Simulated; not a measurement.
Reactions of `CSB(F)Cl`.

Calculated with an electronic-structure code (gas phase, PBE0-D4/def2-TZVP geometries, no zero-point term in ΔE). CCSD(T)/CBS adds triple-zeta CCSD(T) − MP2 to the extrapolated MP2 energy (def2 sets, frozen cores). This one scheme is used for every species. Functionals use def2-TZVPP. B3LYP here is the variant with VWN-RPA as its local correlation; programs differ in this. For Se, Ti outer-core shells are correlated without core-valence functions, which leaves a few kJ/mol of doubt a bond. Scalar relativity is left out up to krypton. Each species was taken in one conformer, which may not be the lowest.

```csv
reaction,B3LYP-D4 (kJ/mol),CCSD(T)/CBS(def2) (kJ/mol)
`CSB(F)Cl` + `[F][Ti]([F])([SH])[Cl]` → `C[S][Ti]([F])([F])[Cl]` + `FB(S)Cl`,0,-1
`CSB(F)Cl` + `[OH][AlH][SH]` → `C[O][AlH][SH]` + `FB(S)Cl`,46,55
`CSB(F)Cl` + H₂S → `FB(S)Cl` + CH₃SH,8,8
`CSB(F)Cl` + H₂Se → `FB(Cl)[SeH]` + CH₃SH,17,14
`CSB(F)Cl` + `O[SiH2]C(O)[SiH3]` → `O[SiH2]B(F)Cl` + `CSC(O)[SiH3]`,126,126
`CSB(F)Cl` + `C[SeH]` → `C[Se]B(F)Cl` + CH₃SH,9,5
`CSB(F)Cl` + `CO[SiH2][Se]C` → `C[Se]B(F)Cl` + `CO[SiH2]SC`,7,5
```

Largest T1 diagnostic: 0.025, for `[F][Ti]([F])([SH])[Cl]`, so its coupled-cluster energy is less sure.

Wall times of runs on species here: PBE0-D4/def2-TZVP vibrational analysis (14 runs), 2.9 s to 3.5 min each. They ran on 2 to 4 threads of various AMD EPYC, Arm Neoverse and Intel Xeon processors (where recorded), plus one NVIDIA H100 GPU for 2 of the runs. Some shared hosts and GPUs; development build.
